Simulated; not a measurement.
Reaction (substitution at a C–N bond): `CCCCNC` + `CO[SiH2]S[SiH2]O` → `CO[SiH2]S[SiH2]OC` + `CCCCN`

Calculated with an electronic-structure code (gas phase, PBE0-D4/def2-TZVP geometries, no zero-point term in ΔE). CBS: MP2 limit from def2 TZ/QZ plus the TZ coupled-cluster correction, frozen cores. One conformer a species, not always the lowest.

```csv
species,CCSD/CBS(def2) energy (Eh)
`CCCCNC`,-252.74325
`CO[SiH2]S[SiH2]O`,-1169.24278
`CO[SiH2]S[SiH2]OC`,-1208.46963
`CCCCN`,-213.50026
```

**Question.** Work out ΔE.

**Answer.** ΔE = (-1208.46963) + (-213.50026) − (-252.74325) − (-1169.24278) = 0.01614 Eh = +10.1 kcal/mol. CCSD(T)/CBS gives +10.6 kcal/mol.

Largest T1 diagnostic among the species: 0.012.

In def2-TZVPP, CCSD(T) changes the Hartree–Fock value by +3.3 kcal/mol (the triples alone add +0.5 kcal/mol) and MP2 changes it by +4.4 kcal/mol.

Wall times of runs on species here: PBE0-D4/def2-TZVP relaxation (4 runs), 10 s to 2.8 min each. They ran on 2 to 4 threads of AMD EPYC 7R13 or Intel Xeon 6975P-C (where recorded), plus one NVIDIA H100 GPU for 3 of the runs. Some shared hosts and GPUs; development build.
